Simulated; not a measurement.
Ga(F)(Cl)2(SH2) (Cl₂FGaH₂S), SMILES S.[F][Ga]([Cl])[Cl] (of its parts, which are bonded in the computed structure), neutral, multiplicity 1. Atoms are numbered in the order given.

```xyz
7

Ga     0.2811     0.3013     0.0000
F     -0.2009     1.9969     0.0000
Cl     0.9923    -0.4839    -1.8764
Cl     0.9923    -0.4839     1.8764
S     -2.1380    -0.5671     0.0000
H     -2.5266     0.2828     0.9813
H     -2.5266     0.2828    -0.9813
```

Coordinates come from a B3LYP-D3(BJ)/def2-SVP optimisation. The structure was generated by enumeration; whether it is a known compound was not checked.

Two levels are set side by side: PBE-D3(BJ)/def2-SVP and B3LYP-D3(BJ)/def2-SVP. Each level has its own optimised geometry; the coordinates shown are those of the second. Differences are taken from unrounded values.

| quantity | B3LYP-D3(BJ) | PBE-D3(BJ) | PBE-D3(BJ) minus B3LYP-D3(BJ) |
|---|---|---|---|
| mean bond length (Å) | 1.892 | 1.898 | 0.006 |
| bond Ga1–F2 (Å) | 1.763 | 1.775 | 0.012 |
| bond Ga1–Cl3 (Å) | 2.155 | 2.160 | 0.005 |
| bond Ga1–Cl4 (Å) | 2.155 | 2.160 | 0.005 |
| bond Ga1–S5 (Å) | 2.570 | 2.563 | -0.007 |
| bond S5–H6 (Å) | 1.355 | 1.365 | 0.010 |
| bond S5–H7 (Å) | 1.355 | 1.365 | 0.010 |

GGA bonds tend to be longer and softer than those of functionals with exact exchange. Differences between two approximate levels are no errors against the true value.
